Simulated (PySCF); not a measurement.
**A failing input for NPb3**

```python
from pyscf import gto, scf, mp

mol = gto.M(
    atom='N 0 0 -1.2359; Pb 1.9515 0 0.0275; Pb -0.9758 1.6901 0.0275; Pb -0.9758 -1.6901 0.0275',
    basis='sbkjc',
    ecp={'N': 'sbkjc', 'Pb': 'sbkjc'},
    charge=0,
    spin=3,
    symmetry=True,
    verbose=4,
)
mf = scf.UHF(mol)
mf.kernel()
mp.MP2(mf, frozen=126).kernel()
mf.dip_moment()
print('orbital energies (hartree):', [e[max(0, n-3):n+3].round(4) for e, n in zip(mf.mo_energy, mol.nelec)])
```

```bash
$ OMP_NUM_THREADS=1 python input.py
```

The log, shortened:

```
[earlier lines left out]
frozen orbitals 126
Traceback (most recent call last):
  File "input.py", line 14, in <module>
    mp.MP2(mf, frozen=126).kernel()
  File "pyscf/mp/mp2.py", line 634, in kernel
    eris = self.ao2mo(mo_coeff)
           ^^^^^^^^^^^^^^^^^^^^
  File "pyscf/mp/ump2.py", line 474, in ao2mo
    return _make_eris(self, mo_coeff, verbose=self.verbose)
           ^^^^^^^^^^^^^^^^^^^^^^^^^^^^^^^^^^^^^^^^^^^^^^^^
  File "pyscf/mp/ump2.py", line 574, in _make_eris
    eris.ovov = ao2mo.general(mp._scf._eri, (orboa,orbva,orboa,orbva))
                ^^^^^^^^^^^^^^^^^^^^^^^^^^^^^^^^^^^^^^^^^^^^^^^^^^^^^^
  File "pyscf/ao2mo/__init__.py", line 304, in general
    return incore.general(eri_or_mol, mo_coeffs, *args, **kwargs)
           ^^^^^^^^^^^^^^^^^^^^^^^^^^^^^^^^^^^^^^^^^^^^^^^^^^^^^^
  File "pyscf/ao2mo/incore.py", line 134, in general
    eri1 = half_e1(eri_ao, mo_coeffs, compact)
           ^^^^^^^^^^^^^^^^^^^^^^^^^^^^^^^^^^^
  File "pyscf/ao2mo/incore.py", line 197, in half_e1
    ijmosym, nij_pair, moij, ijshape = _conc_mos(mo_coeffs[0], mo_coeffs[1], compact)
                                       ^^^^^^^^^^^^^^^^^^^^^^^^^^^^^^^^^^^^^^^^^^^^^^
  File "pyscf/ao2mo/incore.py", line 249, in _conc_mos
    if compact and iden_coeffs(moi, moj):
                   ^^^^^^^^^^^^^^^^^^^^^
  File "pyscf/ao2mo/incore.py", line 241, in iden_coeffs
    (mo1.shape==mo2.shape and abs(mo1-mo2).max() < 1e-13))
                              ^^^^^^^^^^^^^^^^^^
  File "numpy/_core/_methods.py", line 41, in _amax
    return umr_maximum(a, axis, None, out, keepdims, initial, where)
           ^^^^^^^^^^^^^^^^^^^^^^^^^^^^^^^^^^^^^^^^^^^^^^^^^^^^^^^^^
ValueError: zero-size array to reduction operation maximum which has no identity
```

Problem. Which setting is at fault, why, and what does a mended input give?

Solution. The frozen orbitals (126): freezing this many orbitals leaves no occupied orbital to correlate. With this edit
```diff
- mp.MP2(mf, frozen=126).kernel()
+ mp.MP2(mf).kernel()
```
the run finishes: E(SCF) = -19.763444 Eh, E(MP2) − E(SCF) = -0.20551 Eh, ⟨S²⟩ = 3.967, μ(SCF) = 2.27 D.

No search for the lowest solution was made.

Cost: two timed runs behind this (inputs of 4 atoms; 1 unconverged or failed) lasted 1.8 s of wall time each, on one thread of Arm Neoverse N1. The hosts were shared with other jobs, which can slow a run.
